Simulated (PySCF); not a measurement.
An unknown is described by computed data only.

Elements present: C, H and N. Monoisotopic mass: 129.0578 u.

| Property | Result |
| --- | --- |
| 1H NMR | chemical shifts (computed TMS as zero) by class: 7.67 (2 H), 7.53 (2 H), 6.61 (1 H), 6.33 (1 H), 5.75 (1 H) ppm [GIAO CAM-B3LYP/pcSseg-1] |
| Rotational structure | rotational constants A, B, C: 4.994, 0.710, 0.621 GHz [PBE0-D3(BJ)/def2-SVP] |
| Valence photoelectron | vertical ionisation energy: 8.75 eV [ΔSCF B3LYP/def2-SVPD] |
| Triplet | lowest triplet excitation (Tamm–Dancoff): 2.94 eV [TDA B3LYP/def2-SVPD] |
| UV, first state | lowest singlet excitation: 4.53 eV (274 nm, f = 0.524) [TDDFT B3LYP/def2-SVPD] |
| NMR, other nuclei | isotropic shieldings of nuclei other than C and H, by class: -57 (1 N) ppm [GIAO CAM-B3LYP/pcSseg-1] |
| 13C NMR | chemical shifts (computed TMS as zero) by class: 149.1 (1 C), 146.3 (1 C), 143.4 (2 C), 134.6 (2 C), 126.0 (1 C), 124.9 (1 C), 120.8 (1 C) ppm [GIAO CAM-B3LYP/pcSseg-1] |
| Dipole | 5.00 D [B3LYP/def2-SVPD] |
| Polarisability | 120.4 au [B3LYP/def2-SVPD] |

The electronic properties come from PySCF, for the isolated species, density fitting. Levels stand in brackets. Isolated species at its PBE0-D3(BJ)/def2-SVP geometry (one conformer only). Each NMR value is the plain mean over a class of atoms that symmetry, rotation or inversion makes alike.

Task: Which formula fits the mass and the elements?

Result: C9H7N (calculated 129.0578). No other formula that holds each of these elements comes within 0.0003 u with a fitting electron parity and a possible valence count.

Task: What is the compound? Reason from the data.

Result: Numbering: `[CH2:1]=[CH:2][c:3]1[cH:4][cH:5][c:6]([C:7]#[N:8])[cH:9][cH:10]1`. Its formula, C9H7N, gives 7 degrees of unsaturation: 1 ring and 6 π bonds in the structure found (Kekulé form). 9 carbons fall into 7 classes; from least to most shielded: substituted aromatic carbon [C3] (149.1 ppm), alkene CH carbon [C2] (146.3 ppm), aromatic CH carbon [C5/C9] (143.4 ppm, 2 C), aromatic CH carbon [C4/C10] (134.6 ppm, 2 C, up to 7.7 ppm apart in this geometry), terminal =CH2 carbon [C1] (126.0 ppm), nitrile carbon [C7] (124.9 ppm), substituted aromatic carbon [C6] (120.8 ppm). Hydrogen classes from least to most shielded: 2 H on 2 aromatic CH carbons, C5/C9 (7.67 ppm), 2 H on 2 aromatic CH carbons, C4/C10 (7.53 ppm, a mean of values up to 0.7 ppm apart in this geometry), 1 H on an alkene CH carbon, C2 (6.61 ppm), 1 H on a terminal =CH2 carbon, C1 (6.33 ppm), 1 H on a terminal =CH2 carbon, C1 (5.75 ppm). The other shieldings belong to: -57 ppm, nitrile nitrogen [N8]. S1 is mainly HOMO→LUMO (weight 0.87); the largest Löwdin shares of the orbital it empties are 0.20 on the terminal =CH2 carbon, 0.14 on the alkene CH carbon, 0.13 on a substituted aromatic carbon and 0.12 on a substituted aromatic carbon, of the orbital it fills 0.15 on the terminal =CH2 carbon, 0.14 on a substituted aromatic carbon, 0.13 on a substituted aromatic carbon and 0.09 on the alkene CH carbon. By its constants the optimised geometry is an asymmetric top. Structure: 4-cyanostyrene, `C=Cc1ccc(C#N)cc1`. Computed isomers that give other values at the same levels: `c1ccc2cnccc2c1` (13C chemical shifts (computed TMS as zero) by class: 161.9 (1 C), 153.7 (1 C), 144.5 (1 C), 139.0 (1 C), 137.5 (1 C), 136.1 (1 C), 135.5 (1 C), 135.3 (1 C), 128.2 (1 C) ppm); `N#Cc1ccc2c(c1)CC2` (rotational constant A: 3.854 GHz; this holds for the one conformer computed); `C#CC#CCn1cccc1` (rotational constant A: 3.583 GHz; this holds for the one conformer computed). The assignments are read from this structure; whether some other isomer fits the data as well wasn't checked.

The values belong to the conformer `[CH2:1]=[CH:2][c:3]1[cH:4][cH:5][c:6]([C:7]#[N:8])[cH:9][cH:10]1`: C1–C2–C3–C4 175°.

Wall-clock times with 17 atoms in the input: CAM-B3LYP/pcSseg-1 NMR shielding (2 runs), 41 to 47 s each; PBE0-D3(BJ)/def2-SVP geometry optimisation (3 runs), 58 to 80 s each; TDDFT B3LYP/def2-SVPD, 4.2 min. They ran on one thread (processor not recorded). The times give a sense of scale, and aren't a controlled comparison.
